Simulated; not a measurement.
Molecule: sulfur dioxide, SO$_{2}$, net charge 0, singlet state. 
Coordinates optimised at B3LYP-D3(BJ)/def2-TZVP:
SMILES: [S+]([O-])=O
```xyz
3

S      0.0030    -0.0061     0.3657
O      0.0167     1.2445    -0.3451
O     -0.0228    -1.2322    -0.3863
```
Charge 0, spin multiplicity 1.

Basis-set convergence of Hartree-Fock and CCSD correlation energies (hartree) with the program. Cores are frozen in the correlated levels unless marked. No spin-orbit coupling. Non-relativistic.

The Hartree-Fock reference is unstable (checked in the largest basis), which strains HF and MP2.  The program attaches cautions to coupled-cluster runs of this state: large difference.

```csv
basis,functions,E(HF),"E(corr, CCSD)"
cc-pV(D+d)Z,51,-547.20889,-0.51915
cc-pV(T+d)Z,99,-547.30154,-0.65132
cc-pV(Q+d)Z,174,-547.31959,-0.69800
```

Extrapolating the two largest sets (X = 3 and 4) as X^-3: E(corr) = (64·(-0.69800) - 27·(-0.65132))/37 = -0.7321 Eh, an estimate of the basis-set limit. The largest set recovers 95.3 % of it, the smallest 70.9 %.
